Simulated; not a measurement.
All-electron atom: Es IV in [Rn] 5f10. Method: non-relativistic Kohn-Sham, PBEsol, spin-polarised, spherical densities, point nucleus; open shells are filled with parallel spins first (spin-orbit coupling, left out, can overturn this in heavy ions); relativity is left out, which matters for an element this heavy; computed with a radial shooting solver on a logarithmic mesh with Libxc functionals.

Normalised radial functions P(r) = r R(r), r in bohr:

```
   r/bohr * 6s up (the largest magnitude, 0.989, reaches the edge; | marks zero)
 0.001649                             |*
 0.002217                             | *
 0.002957                             | *
 0.003976                             |  *
 0.005345                             |  *
 0.007187                             |  *
 0.009585                             |  *
  0.01289                             | *
  0.01733                             |*
  0.02311                            *|
  0.03107                         *   |
  0.04177                        *    |
  0.05616                         *   |
  0.07491                             |*
   0.1007                             |     *
   0.1354                             |     *
    0.182                           * |
   0.2428                   *         |
   0.3264                       *     |
   0.4389                             |        *
   0.5901                             |             *
    0.787                             *
    1.058         *                   |
    1.423  *                          |
    1.897          *                  |
    2.551                     *       |
     3.43                           * |
    4.611                             *
```

6s up: eigenvalue -66.046 eV, 5 radial nodes at r = 0.0193, 0.0712, 0.174, 0.371, 0.787 bohr, <r> = 1.50 bohr, 90 % of the charge inside 2.12 bohr.

The calculation behind this took 0.29 s of wall time on one thread (processor not recorded).
